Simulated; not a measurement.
Values are calculated unless marked as measured or tabulated.
All-electron atom: No in [Rn] 5f14 7s1.5 7p0.5 (fractional occupations, a model configuration). Code: a radial shooting solver on a logarithmic mesh with Libxc functionals. Model: scalar-relativistic Kohn-Sham, PW91, spin-unpolarised, spherical densities, finite nucleus; Fermi nuclear charge, rms radius 5.9 fm (estimated from 0.836 A^(1/3) + 0.57 fm).

X-ray form factor f0, the Fourier transform of the density (f0(0) = 102):

sin(theta)/lambda (1/angstrom)  f0 (electrons)
0.05                                   100.402
0.1                                     96.848
0.15                                    92.476
0.2                                     87.699
0.25                                    82.779
0.3                                     77.944
0.4                                     69.144
0.5                                     61.823
0.6                                     55.827
0.8                                     46.677
1                                       40.023
1.25                                    33.771
1.5                                     28.763
2                                       20.997

The run behind this took 0.29 s of wall time on one thread (processor not recorded).
